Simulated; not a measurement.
Results of a calculation; reference values are marked as such.
All-electron atom: the astatine ion At43+ in [Kr] 4d6. Code: a radial shooting solver on a logarithmic mesh with Libxc functionals. Model: scalar-relativistic Kohn-Sham, BLYP, spin-unpolarised, spherical densities, point nucleus.

Normalised radial functions P(r) = r R(r), r in bohr:

r,2p,3d
0.001124,0.0357,0.0001
0.001637,0.0657,0.0003
0.002403,0.1223,0.0007
0.003528,0.2261,0.0021
0.005179,0.4126,0.0057
0.007543,0.7267,0.0154
0.01107,1.2467,0.0415
0.01626,2.0116,0.1079
0.02387,2.9564,0.2654
0.03477,3.7689,0.5903
0.05104,3.9516,1.1826
0.07494,3.0894,1.9878
0.11,1.5836,2.6108
0.1615,0.4429,2.4290
0.2352,0.0548,1.4196
0.3454,0.0019,0.4205
0.5071,0.0000,0.0474
0.7444,0.0000,0.0013
1.084,0.0000,0.0000
1.592,0.0000,0.0000

2p: eigenvalue -16780.0 eV, 0 radial nodes, <r> = 0.0588 bohr, 90 % of the charge inside 0.0960 bohr. 3d: eigenvalue -4743.7 eV, 0 radial nodes, <r> = 0.151 bohr, 90 % of the charge inside 0.233 bohr.

The calculation behind this took 0.16 s of wall time on one thread (processor not recorded).
